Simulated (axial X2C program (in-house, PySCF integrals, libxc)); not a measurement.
# Low determinants of Lv

Calculated with an in-house all-electron X2C program for linear molecules (integrals from PySCF), basis dyall-cv3z (cores contracted in-house), spin-free (one-electron X2C) and two-component (2c, atomic mean-field Coulomb and Gaunt terms). Energies in eV from the lowest row of each column (rows without correlated energies are left out; n/a marks j-coupled starts, which PBE0 does not hold); electrons by l are Mulliken totals of the Hartree–Fock solution, and PBE0 can relax to another configuration under the same block occupation. Coupled cluster uses truncated natural virtuals with an MP2 remainder. Frozen shells in the correlated columns: 6 s, 5 p, 3 d, 2 f.

The low spin-free determinants:

```csv
electrons by l,"M_S, M_L",HF,MP2,CCSD(T),PBE0
s14 p34 d40 f28,"1, 0",0.00,0.01,0.00,0.00
s14 p34 d40 f28,"1, 1",0.08,0.00,0.00,0.03
s14 p34 d40 f28,"0, 1",0.59,0.46,0.34,0.36
```

And the two-component ones:

```
 electrons by l  2M_J    HF   MP2  CCSD(T)  PBE0
s14 p34 d40 f28     4  0.02  0.00     0.00  0.02
s14 p34 d40 f28     2  0.00  0.02     0.00  0.00
s14 p34 d40 f28     0  0.68  0.47     0.31  0.44
s14 p34 d40 f28     0  0.68  0.46     0.31  0.43
```

Spin-free rows of one term, and 2c rows of one J level, should be degenerate; broken spherical symmetry, the missing current term of PBE0 and determinants that mix terms or J levels spread them. The search is wide but not exhaustive and can miss a configuration; gaps between s and d configurations can be off by some tenths of an eV with this basis and core.

The run took 2.8 min on 1 thread of Intel(R) Xeon(R) Processor @ 2.30GHz, with other jobs on the host.
